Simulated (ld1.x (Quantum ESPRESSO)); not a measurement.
Building the TM potential for Tc (Z = 43) (LDA (PZ), scalar-relativistic).

Input for ld1.x (Quantum ESPRESSO) 7.5:

```
&input
   title='Tc', zed=43., rel=1, dft='PZ', iswitch=3,
   config='[Kr] 4d5 5s2 5p0',
   nld=3, rlderiv=2.00, eminld=-7.0, emaxld=5.0, deld=0.02
 /
 &inputp
   pseudotype=2, tm=.true., lloc=0,
   nlcc=.false.,
   file_pseudopw='Tc.UPF', file_wfcaegen='ae.wfc', file_wfcncgen='nc.wfc', file_beta='beta', file_chi='chi'
 /
3
4P  2  1   6.00   0.00  1.75  1.75  0.0
4D  3  2   5.00   0.00  1.85  1.85  0.0
4S  1  0   2.00   0.00  1.80  1.80  0.0
 &test
   configts(1)='4s2 4p6 4d5 5s2 5p0'
 /
```

Command:

```bash
ld1.x < Tc.in > Tc.out
```

Resulting log (shortened: banner, matrices, multipoles, cross overlaps and the repeated all-electron block are left out):

```
Program LD1 v.7.5
     --------------------------- All-electron run ----------------------------

     Tc
     scalar relativistic calculation

     atomic number is 43.00
     dft =PZ   lsd =0 sic =0 latt =0  beta=0.20 tr2=1.0E-14
     Exchange-correlation= PZ
                           (   1   1   0   0   0   0   0)
     mesh =1231 r(mesh) = 100.86670 a.u. xmin = -7.00 dx = 0.01250
     1 Ry =  13.60569312 eV, c = 137.03599908

     n l     nl                  e(Ry)          e(Ha)          e(eV)
     1 0     1S 1( 2.00)     -1531.7445      -765.8723    -20840.4462
     2 0     2S 1( 2.00)      -218.5918      -109.2959     -2974.0935
     2 1     2P 1( 6.00)      -195.7807       -97.8904     -2663.7326
     3 0     3S 1( 2.00)       -38.0336       -19.0168      -517.4728
     3 1     3P 1( 6.00)       -30.5460       -15.2730      -415.5996
     4 0     4S 1( 2.00)        -5.3939        -2.6970       -73.3881
     4 1     4P 1( 6.00)        -3.3367        -1.6683       -45.3975
     3 2     3D 1(10.00)       -18.3887        -9.1943      -250.1909
     4 2     4D 1( 5.00)        -0.5006        -0.2503        -6.8116
     5 0     5S 1( 2.00)        -0.3871        -0.1935        -5.2663
     5 1     5P 1( 0.00)        -0.1121        -0.0561        -1.5255

     final scf error:  5.7E-15 reached in  36 iterations

     Etot =   -8562.514675 Ry,   -4281.257337 Ha, -116498.947025 eV

     Ekin =    8838.981918 Ry,    4419.490959 Ha,  120260.475497 eV
     Encl =  -20644.349966 Ry,  -10322.174983 Ha, -280880.690356 eV
     Eh   =    3490.495545 Ry,    1745.247772 Ha,   47490.611231 eV
     Exc  =    -247.642172 Ry,    -123.821086 Ha,   -3369.343397 eV

     normalization and overlap integrals

     s(1S/1S) =  1.000000  <r> =   0.0343  <r2> =    0.0016  r(max) =   0.0224
     s(2S/2S) =  1.000000  <r> =   0.1498  <r2> =    0.0264  r(max) =   0.1257
     s(2P/2P) =  1.000000  <r> =   0.1304  <r2> =    0.0208  r(max) =   0.1004
     s(3S/3S) =  1.000000  <r> =   0.4162  <r2> =    0.1984  r(max) =   0.3730
     s(3P/3P) =  1.000000  <r> =   0.4169  <r2> =    0.2023  r(max) =   0.3638
     s(4S/4S) =  1.000000  <r> =   1.0564  <r2> =    1.2658  r(max) =   0.9525
     s(4P/4P) =  1.000000  <r> =   1.1717  <r2> =    1.5756  r(max) =   1.0266
     s(3D/3D) =  1.000000  <r> =   0.3993  <r2> =    0.1914  r(max) =   0.3092
     s(4D/4D) =  1.000000  <r> =   1.7273  <r2> =    3.6789  r(max) =   1.2697
     s(5S/5S) =  1.000000  <r> =   3.2703  <r2> =   12.2750  r(max) =   2.7218
     s(5P/5P) =  1.000000  <r> =   4.6251  <r2> =   25.1409  r(max) =   3.6284

     ------------------------ End of All-electron run ------------------------

     --------------------- Generating NC pseudopotential ---------------------

      Generating local pot.: lloc=0, matching radius rcloc =   1.8000

      Wfc   4P  rcut= 1.757  Using Troullier-Martins method

      Wfc   4D  rcut= 1.847  Using Troullier-Martins method

     ------------------- End of pseudopotential generation -------------------

     Computing logarithmic derivative in   2.00385

       Warning: n=2, l=1 expected 0 nodes, found 1
       Setting wfc to zero for this iteration
       (This warning will only be printed once per wavefunction)

       Warning: n=2, l=0 expected 1 nodes, found 2
       Setting wfc to zero for this iteration
       (This warning will only be printed once per wavefunction)

     Computing logarithmic derivative in   2.00385
     Computing the partial wave expansion
       no projector for channel:   0
     R is outside the sphere for l=    1 j= 0.00
     R is outside the sphere for l=    2 j= 0.00

     ---------------------- Testing the pseudopotential ----------------------

     Tc
     scalar relativistic calculation

     atomic number is 43.00   valence charge is 15.00
     dft =PZ   lsd =0 sic =0 latt =0  beta=0.20 tr2=1.0E-14
     mesh =1231 r(mesh) = 100.86670 xmin = -7.00 dx = 0.01250

     n l     nl             e AE (Ry)        e PS (Ry)    De AE-PS (Ry)
     1 0     4S   1( 2.00)       -5.39392       -5.40730        0.01338  !
     2 1     4P   1( 6.00)       -3.33665       -3.34912        0.01247  !
     3 2     4D   1( 5.00)       -0.50064       -0.51046        0.00982  !
     2 0     5S   1( 2.00)       -0.38707       -0.53821        0.15114  !
     3 1     5P   1( 0.00)       -0.11212       -0.13965        0.02753  !

     eps = 3.8E-15  iter = 25

     Etot =   -8562.514675 Ry,   -4281.257337 Ha, -116498.947025 eV
     Etotps =  -166.305592 Ry,     -83.152796 Ha,   -2262.702851 eV

     Ekin =      53.566647 Ry,      26.783324 Ha,     728.811365 eV
     Encl =    -334.289480 Ry,    -167.144740 Ha,   -4548.240082 eV
     Ehrt =     137.137830 Ry,      68.568915 Ha,    1865.855226 eV
     Ecxc =     -17.236990 Ry,      -8.618495 Ha,    -234.521192 eV
     Epseu=      -5.483599 Ry,      -2.741800 Ha,     -74.608169 eV

     ---------------------- End of pseudopotential test ----------------------
```

Generation and configuration tests took about 2.3 s on one core of a shared server CPU.

Transferability test of the new file with ld1.x, input:

```
&input
   title='Tc', zed=43., rel=1, dft='PZ', iswitch=2,
   config='[Kr] 4d5 5s2 5p0'
 /
 &test
   file_pseudo='Tc.UPF', nconf=10,
   configts(1)='4s2 4p6 4d5 5s2 5p0',
   configts(2)='4s2 4p6 4d5 5s1 5p0',
   configts(3)='4s2 4p6 4d5 5s0 5p0',
   configts(4)='4s2 4p6 4d4 5s0 5p0',
   configts(5)='4s2 4p6 4d5.5 5s1.5 5p0',
   configts(6)='4s2 4p6 4d4 5s2 5p1',
   configts(7)='4s2 4p6 4d5 5s0 5p2',
   configts(8)='4s2 4p6 4d3 5s0 5p0',
   configts(9)='4s2 4p6 4d5 5s2 5p0', lsdts(9)=1,
   configts(10)='4s2 4p6 4d5 5s1 5p0', lsdts(10)=1
 /
```

```bash
ld1.x < Tc.test.in > Tc.test.out
```

Pseudopotential blocks of its output, shortened (energy terms left out; the distinct warnings before each block abridged to one line each):

```
     Warning: n=2, l=0 expected 1 nodes, found 2
     Warning: n=2, l=1 expected 0 nodes, found 1
     ---------------------- Testing the pseudopotential ----------------------

     n l     nl             e AE (Ry)        e PS (Ry)    De AE-PS (Ry)
     1 0     4S   1( 2.00)       -5.39392       -5.40730        0.01338  !
     2 1     4P   1( 6.00)       -3.33665       -3.34912        0.01247  !
     3 2     4D   1( 5.00)       -0.50064       -0.51046        0.00982  !
     2 0     5S   1( 2.00)       -0.38707       -0.53821        0.15114  !
     3 1     5P   1( 0.00)       -0.11212       -0.13965        0.02753  !

     eps = 2.6E-15  iter = 25

     Etot =   -8562.514675 Ry,   -4281.257337 Ha, -116498.947025 eV
     Etotps =  -166.305592 Ry,     -83.152796 Ha,   -2262.702846 eV

     ---------------------- End of pseudopotential test ----------------------

          ---------------------- Testing the pseudopotential ----------------------

     n l     nl             e AE (Ry)        e PS (Ry)    De AE-PS (Ry)
     1 0     4S   1( 2.00)       -5.95526       -6.06340        0.10814  !
     2 1     4P   1( 6.00)       -3.89856       -3.99971        0.10115  !
     3 2     4D   1( 5.00)       -1.05152       -1.13535        0.08383  !
     2 0     5S   1( 1.00)       -0.86189       -1.09653        0.23464  !
     3 1     5P   1( 0.00)       -0.52081       -0.60137        0.08056  !

     eps = 4.6E-15  iter = 20

     Etot =   -8561.894968 Ry,   -4280.947484 Ha, -116490.515486 eV
     Etotps =  -165.494055 Ry,     -82.747027 Ha,   -2251.661323 eV
     dEtot_ae =       0.619707 Ry
     dEtot_ps =       0.811537 Ry,   Delta E=      -0.191830 Ry

     ---------------------- End of pseudopotential test ----------------------

          ---------------------- Testing the pseudopotential ----------------------

     n l     nl             e AE (Ry)        e PS (Ry)    De AE-PS (Ry)
     1 0     4S   1( 2.00)       -6.59449       -6.81794        0.22346  !
     2 1     4P   1( 6.00)       -4.53732       -4.74438        0.20706  !
     3 2     4D   1( 5.00)       -1.67112       -1.84205        0.17093  !
     2 0     5S   1( 0.00)       -1.37655       -1.71664        0.34009  !
     3 1     5P   1( 0.00)       -0.97324       -1.12830        0.15506  !

     eps = 1.3E-15  iter = 19

     Etot =   -8560.777603 Ry,   -4280.388802 Ha, -116475.312963 eV
     Etotps =  -164.091945 Ry,     -82.045972 Ha,   -2232.584647 eV
     dEtot_ae =       1.737071 Ry
     dEtot_ps =       2.213647 Ry,   Delta E=      -0.476575 Ry

     ---------------------- End of pseudopotential test ----------------------

          ---------------------- Testing the pseudopotential ----------------------

     n l     nl             e AE (Ry)        e PS (Ry)    De AE-PS (Ry)
     1 0     4S   1( 2.00)       -7.62435       -7.86046        0.23611  !
     2 1     4P   1( 6.00)       -5.54839       -5.76977        0.22138  !
     3 2     4D   1( 4.00)       -2.59913       -2.79130        0.19217  !
     2 0     5S   1( 0.00)       -2.05960       -2.50256        0.44296  !
     3 1     5P   1( 0.00)       -1.57811       -1.80036        0.22226  !

     eps = 9.1E-15  iter = 25

     Etot =   -8558.651465 Ry,   -4279.325732 Ha, -116446.385377 eV
     Etotps =  -161.783441 Ry,     -80.891721 Ha,   -2201.175852 eV
     dEtot_ae =       3.863210 Ry
     dEtot_ps =       4.522151 Ry,   Delta E=      -0.658941 Ry

     ---------------------- End of pseudopotential test ----------------------

          ---------------------- Testing the pseudopotential ----------------------

     n l     nl             e AE (Ry)        e PS (Ry)    De AE-PS (Ry)
     1 0     4S   1( 2.00)       -5.27963       -5.33483        0.05520  !
     2 1     4P   1( 6.00)       -3.22781       -3.27689        0.04909  !
     3 2     4D   1( 5.50)       -0.41824       -0.45397        0.03573  !
     2 0     5S   1( 1.50)       -0.35568       -0.51029        0.15460  !
     3 1     5P   1( 0.00)       -0.09620       -0.12507        0.02886  !

     eps = 7.3E-15  iter = 20

     Etot =   -8562.558540 Ry,   -4281.279270 Ha, -116499.543837 eV
     Etotps =  -166.284493 Ry,     -83.142247 Ha,   -2262.415788 eV
     dEtot_ae =      -0.043865 Ry
     dEtot_ps =       0.021098 Ry,   Delta E=      -0.064963 Ry

     ---------------------- End of pseudopotential test ----------------------

          ---------------------- Testing the pseudopotential ----------------------

     n l     nl             e AE (Ry)        e PS (Ry)    De AE-PS (Ry)
     1 0     4S   1( 2.00)       -5.75045       -5.71082       -0.03963  !
     2 1     4P   1( 6.00)       -3.67959       -3.64615       -0.03344  !
     3 2     4D   1( 4.00)       -0.77984       -0.75771       -0.02213  !
     2 0     5S   1( 2.00)       -0.51623       -0.69048        0.17425  !
     3 1     5P   1( 1.00)       -0.19410       -0.23121        0.03711  !

     eps = 6.1E-15  iter = 22

     Etot =   -8562.029395 Ry,   -4281.014698 Ha, -116492.344464 eV
     Etotps =  -165.858189 Ry,     -82.929094 Ha,   -2256.615619 eV
     dEtot_ae =       0.485279 Ry
     dEtot_ps =       0.447403 Ry,   Delta E=       0.037876 Ry

     ---------------------- End of pseudopotential test ----------------------

          ---------------------- Testing the pseudopotential ----------------------

     n l     nl             e AE (Ry)        e PS (Ry)    De AE-PS (Ry)
     1 0     4S   1( 2.00)       -5.59603       -5.69982        0.10380  !
     2 1     4P   1( 6.00)       -3.53859       -3.63028        0.09170  !
     3 2     4D   1( 5.00)       -0.68839       -0.75499        0.06661  !
     2 0     5S   1( 0.00)       -0.51218       -0.66583        0.15365  !
     3 1     5P   1( 2.00)       -0.20646       -0.26212        0.05566  !

     eps = 7.3E-15  iter = 23

     Etot =   -8561.934430 Ry,   -4280.967215 Ha, -116491.052391 eV
     Etotps =  -165.450907 Ry,     -82.725454 Ha,   -2251.074272 eV
     dEtot_ae =       0.580245 Ry
     dEtot_ps =       0.854684 Ry,   Delta E=      -0.274440 Ry

     ---------------------- End of pseudopotential test ----------------------

          ---------------------- Testing the pseudopotential ----------------------

     n l     nl             e AE (Ry)        e PS (Ry)    De AE-PS (Ry)
     1 0     4S   1( 2.00)       -8.76134       -9.00228        0.24094  !
     2 1     4P   1( 6.00)       -6.66116       -6.88875        0.22759  !
     3 2     4D   1( 3.00)       -3.62419       -3.83163        0.20744  !
     2 0     5S   1( 0.00)       -2.80827       -3.36742        0.55915  !
     3 1     5P   1( 0.00)       -2.25442       -2.55480        0.30038  !

     eps = 1.0E-15  iter = 19

     Etot =   -8555.547458 Ry,   -4277.773729 Ha, -116404.153213 eV
     Etotps =  -158.479101 Ry,     -79.239550 Ha,   -2156.218008 eV
     dEtot_ae =       6.967217 Ry
     dEtot_ps =       7.826491 Ry,   Delta E=      -0.859275 Ry

     ---------------------- End of pseudopotential test ----------------------

          ---------------------- Testing the pseudopotential ----------------------

     n l     nl             e AE (Ry)        e PS (Ry)    De AE-PS (Ry)
     1 0     4S   1( 1.00)       -5.45999       -5.47741        0.01742  !
     2 1     4P   1( 3.00)       -3.40910       -3.42854        0.01944  !
     3 2     4D   1( 5.00)       -0.57428       -0.58629        0.01201  !
     2 0     5S   1( 1.00)       -0.42062       -0.57860        0.15798  !
     3 1     5P   1( 0.00)       -0.12769       -0.15829        0.03060  !
     1 0     4S   2( 1.00)       -5.25212       -5.25069       -0.00143
     2 1     4P   2( 3.00)       -3.18921       -3.18383       -0.00538  !
     3 2     4D   2( 0.00)       -0.36627       -0.36748        0.00120
     2 0     5S   2( 1.00)       -0.33565       -0.46514        0.12949  !
     3 1     5P   2( 0.00)       -0.09320       -0.11208        0.01888  !

     eps = 7.0E-15  iter = 28

     Etot =   -8562.771547 Ry,   -4281.385773 Ha, -116502.441949 eV
     Etotps =  -166.577076 Ry,     -83.288538 Ha,   -2266.396572 eV
     dEtot_ae =      -0.256872 Ry
     dEtot_ps =      -0.271484 Ry,   Delta E=       0.014612 Ry

     ---------------------- End of pseudopotential test ----------------------

          ---------------------- Testing the pseudopotential ----------------------

     n l     nl             e AE (Ry)        e PS (Ry)    De AE-PS (Ry)
     1 0     4S   1( 1.00)       -6.02047       -6.13996        0.11949  !
     2 1     4P   1( 3.00)       -3.97028       -4.08343        0.11315  !
     3 2     4D   1( 5.00)       -1.12925       -1.22020        0.09095  !
     2 0     5S   1( 1.00)       -0.91355       -1.15719        0.24365  !
     3 1     5P   1( 0.00)       -0.55545       -0.64115        0.08570  !
     1 0     4S   2( 1.00)       -5.80269       -5.88118        0.07848  !
     2 1     4P   2( 3.00)       -3.73745       -3.81037        0.07292  !
     3 2     4D   2( 0.00)       -0.87948       -0.94719        0.06771  !
     2 0     5S   2( 0.00)       -0.72434       -0.94164        0.21730  !
     3 1     5P   2( 0.00)       -0.42000       -0.49319        0.07319  !

     eps = 8.5E-15  iter = 20

     Etot =   -8562.233036 Ry,   -4281.116518 Ha, -116495.115132 eV
     Etotps =  -165.869293 Ry,     -82.934646 Ha,   -2256.766692 eV
     dEtot_ae =       0.281639 Ry
     dEtot_ps =       0.436299 Ry,   Delta E=      -0.154660 Ry

     ---------------------- End of pseudopotential test ----------------------
```
